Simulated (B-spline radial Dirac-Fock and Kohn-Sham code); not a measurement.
**The No atom: differential elastic cross section for electrons at 508 eV**

Model: relativistic (Dirac) partial waves in the static field of the Dirac-Fock atom with Furness-McCarthy exchange, without polarisation or absorption potentials. Program: a B-spline atomic structure program.

Input of the calculation (task.json; shells as n, l, electrons):

```json
{"items": [{
  "Z": 102,
  "q": 0,
  "cfg": [[1, 0, 2], [2, 0, 2], [2, 1, 6], [3, 0, 2], [3, 1, 6], [3, 2, 10], [4, 0, 2], [4, 1, 6], [4, 2, 10], [4, 3, 14], [5, 0, 2], [5, 1, 6], [5, 2, 10], [5, 3, 14], [6, 0, 2], [6, 1, 6], [7, 0, 2]],
  "A": 259,
  "rrms": 5.8989,
  "do": "elastic",
  "energies": [[508.0, 0]],
  "theta": [5, 10, 15, 20, 25, 30, 35, 40, 45, 50, 55, 60, 65, 70, 75, 80, 85, 90, 95, 100, 105, 110, 115, 120, 125, 130, 135, 140, 145, 150, 155, 160, 165, 170, 175]
}]}
```

Command: `python xray2_run.py task.json out`

| θ (°) | dσ/dΩ (a₀²/sr) | Sherman function |
| --- | --- | --- |
| 5 | 83.6 | -0.002 |
| 10 | 21.2 | -0.003 |
| 15 | 7.38 | 0.010 |
| 20 | 4.23 | 0.039 |
| 25 | 3.11 | 0.059 |
| 30 | 2.08 | 0.068 |
| 35 | 1.00 | 0.063 |
| 40 | 0.274 | -0.036 |
| 45 | 0.102 | -0.496 |
| 50 | 0.375 | -0.131 |
| 55 | 0.780 | -0.018 |
| 60 | 1.02 | 0.034 |
| 65 | 0.947 | 0.076 |
| 70 | 0.638 | 0.132 |
| 75 | 0.276 | 0.232 |
| 80 | 0.0493 | 0.413 |
| 85 | 0.0397 | -0.841 |
| 90 | 0.199 | -0.408 |
| 95 | 0.395 | -0.282 |
| 100 | 0.497 | -0.238 |
| 105 | 0.449 | -0.231 |
| 110 | 0.288 | -0.259 |
| 115 | 0.113 | -0.347 |
| 120 | 0.0175 | -0.359 |
| 125 | 0.0327 | 0.581 |
| 130 | 0.118 | 0.285 |
| 135 | 0.192 | 0.194 |
| 140 | 0.190 | 0.168 |
| 145 | 0.111 | 0.181 |
| 150 | 0.0233 | 0.229 |
| 155 | 0.0293 | -0.298 |
| 160 | 0.203 | -0.093 |
| 165 | 0.539 | -0.043 |
| 170 | 0.946 | -0.022 |
| 175 | 1.28 | -0.009 |

The total elastic cross section is 13.9 a₀², the first transport cross section 3.67 a₀² and the second, weighted with (3/2) sin²θ, 5.04 a₀². The mean deflection is ⟨1 − cos θ⟩ = 0.264, and 11 % of the collisions scatter beyond 90°.

On this grid of angles the cross section has minima near 45°, 85°, 120°, 150°, from interference among the few low partial waves with large phase shifts.
